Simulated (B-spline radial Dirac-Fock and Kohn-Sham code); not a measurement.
Energy-loss ionisation edge O6 (5f5/2) of Db

System: the Db atom, 1s2 2s2 2p6 3s2 3p6 3d10 4s2 4p6 4d10 4f14 5s2 5p6 5d10 5f14 6s2 6p6 6d3 7s2 (predicted ground configuration). These are calculated numbers from a radial B-spline solver; the model is the first Born approximation with generalised oscillator strengths from a Dirac-Hartree-Slater potential (longitudinal and transverse terms; continuum final states only, so no white lines or fine structure). The edge is taken at 32.53 eV (orbital energy of the model).

Input of the calculation (task.json; shells as n, l, electrons):

```json
{"items": [{
  "Z": 105,
  "q": 0,
  "cfg": [[1, 0, 2], [2, 0, 2], [2, 1, 6], [3, 0, 2], [3, 1, 6], [3, 2, 10], [4, 0, 2], [4, 1, 6], [4, 2, 10], [4, 3, 14], [5, 0, 2], [5, 1, 6], [5, 2, 10], [5, 3, 14], [6, 0, 2], [6, 1, 6], [6, 2, 3], [7, 0, 2]],
  "A": 268,
  "rrms": 5.9599,
  "do": "eels",
  "beams": [[60, 5], [60, 20], [80, 5], [80, 10], [100, 5], [100, 50], [100, 100], [120, 5], [120, 50], [200, 10], [200, 20], [200, 50], [200, 100], [300, 50]]
}]}
```

Run with: `python xray2_run.py task.json out`

Generalised oscillator strength df/dE of the whole subshell in 10⁻³ per eV, against momentum transfer:

| q (1/a₀) | 1 eV above | 10 eV above | 40 eV above | 65 eV above |
| --- | --- | --- | --- | --- |
| 0.0400 | 8.77 | 8.19 | 36.6 | 80.6 |
| 0.0695 | 8.77 | 8.21 | 36.6 | 80.5 |
| 0.121 | 8.76 | 8.27 | 36.4 | 80.3 |
| 0.210 | 8.72 | 8.45 | 36.0 | 79.6 |
| 0.365 | 8.58 | 8.93 | 34.7 | 77.6 |
| 0.634 | 7.96 | 9.79 | 31.3 | 71.6 |
| 1.10 | 5.61 | 9.28 | 23.7 | 55.7 |
| 1.91 | 1.59 | 3.75 | 11.7 | 25.9 |
| 3.33 | 0.550 | 0.804 | 2.05 | 4.15 |
| 5.78 | 0.0811 | 0.135 | 0.353 | 0.683 |
| 10.0 | 0.00789 | 0.0135 | 0.0352 | 0.0579 |
| 17.5 | 3.78e-05 | 8.54e-05 | 0.000285 | 0.000486 |
| 30.3 | 1.16e-05 | 2.03e-05 | 5.31e-05 | 7.56e-05 |

As q goes to zero the values tend to the optical oscillator strength. At 65 eV above the edge the largest value on this grid is at q = 0.0400 per a₀; a free electron at rest would take up the loss of 98 eV at q = 2.68 per a₀, where the Bethe ridge forms once the loss is well above the edge energy.
